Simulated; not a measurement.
Reactions of `CO[Si](F)(Cl)Cl`.

Gas-phase electronic energies from the program, PBE0-D4/def2-TZVP geometries. CBS: MP2 limit from def2 TZ/QZ plus the TZ coupled-cluster correction, frozen cores. This one scheme is used for every species. DFT in def2-TZVPP. Triplets are unrestricted, without spin–orbit coupling. For Ge, Se outer-core shells are correlated without core-valence functions, which leaves a few kJ/mol of doubt a bond. Scalar relativity is left out up to krypton. One conformer a species, not always the lowest.

```tsv
reaction	ωB97M-V (kJ/mol)	HF/CBS(def2) (kJ/mol)	ωB97X-V (kJ/mol)
`CO[Si](F)(Cl)Cl` → `[CH2]` (triplet) + `O[Si](F)(Cl)Cl`	387	247	399
`CO[Si](F)(Cl)Cl` + `N#CCC#N` → `N#C[Si](F)(Cl)Cl` + `COCC#N`	133	144	132
`CO[Si](F)(Cl)Cl` + H₂Se → `CO[Si](F)(Cl)[SeH]` + HCl	42	54	42
`CO[Si](F)(Cl)Cl` + `C=C` → `C=C[Si](F)(Cl)Cl` + CH₃OH	102	118	102
`CO[Si](F)(Cl)Cl` + `[OH][GeH3]` → `F[Si](Cl)(Cl)[O][GeH3]` + CH₃OH	-21	-27	-20
`CO[Si](F)(Cl)Cl` + H₂S → `CO[Si](F)(S)Cl` + HCl	38	49	38
`CO[Si](F)(Cl)Cl` + NH₃ → `CO[Si](N)(F)Cl` + HCl	24	18	24
`CO[Si](F)(Cl)Cl` + HCl → `F[Si](Cl)(Cl)Cl` + CH₃OH	23	34	24
`CO[Si](F)(Cl)Cl` + CH₃SH → `CO[Si](F)(Cl)SC` + HCl	37	53	37
`CO[Si](F)(Cl)Cl` + `CNC` → `CO[Si](Cl)(Cl)N(C)C` + H–F	72	106	74
```

Q: Give the CCSD(T)/CBS values in the same order. (An estimate is asked.)

A: The calculation gave: 382, 134, 37, 102, -22, 36, 24, 25, 35, 67 kJ/mol.

Largest T1 diagnostic: 0.014, for `N#CCC#N`.

Wall times of runs on species here (2 to 17 atoms): PBE0-D4/def2-TZVPP single point (24 runs), 0.15 to 7 s each on 2 to 4 threads, plus one NVIDIA H100 GPU for 5 of the runs; PBE0-D4/def2-TZVP vibrational analysis (20 runs), 1.2 s to 5.5 min each on 2 to 4 threads, plus one NVIDIA H100 GPU for one of the runs. They ran on various AMD EPYC, Arm Neoverse and Intel Xeon processors (where recorded). Some hosts and some GPUs were shared with other jobs. The program was a development build.
